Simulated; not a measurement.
Reactions of AsH6NSi (`N[AsH][SiH3]`).

Calculated with an electronic-structure code (gas phase, PBE0-D4/def2-TZVP geometries, no zero-point term in ΔE). CCSD(T)/CBS is the MP2 limit (def2-TZVPP, def2-QZVPP) plus CCSD(T) − MP2 in def2-TZVPP, frozen cores. This one scheme is used for every species. For As, Ga outer-core shells are correlated without core-valence functions, which leaves a few kJ/mol of doubt a bond. Scalar relativity is left out up to krypton. One conformer a species, not always the lowest.

Problem. Order these by ΔE at CCSD(T)/CBS, lowest first. (Best estimate.)
A. `N[AsH][SiH3]` + `[OH][Ga]([OH])[F]` → `[OH][Ga]([F])[O][SiH3]` + `N[AsH2]`
B. `N[AsH][SiH3]` + `NC(O)=S` → `OC(=S)N[SiH3]` + `N[AsH2]`
C. `N[AsH][SiH3]` + `CNC(N)=S` → `CN[AsH]N` + `NC([SiH3])=S`
D. `N[AsH][SiH3]` + CH₄ → `C[AsH][SiH3]` + NH₃
E. `N[AsH][SiH3]` + `CB[SiH2]N` → `C[AsH][SiH3]` + `NB[SiH2]N`
F. `N[AsH][SiH3]` + `CB(C)O` → `CB(C)O[SiH3]` + `N[AsH2]`

Solution. E (-1.57 eV), A (-0.75 eV), F (-0.58 eV), B (-0.32 eV), D (-0.11 eV), C (+0.59 eV).

Largest T1 diagnostic: 0.018, for `NC([SiH3])=S`.

Wall-clock times of runs on species here: PBE0-D4/def2-TZVP vibrational analysis (14 runs), 1.7 s to 5.7 min each. They ran on 2 to 4 threads of various AMD EPYC, Arm Neoverse and Intel Xeon processors (where recorded). Some shared hosts; development build.
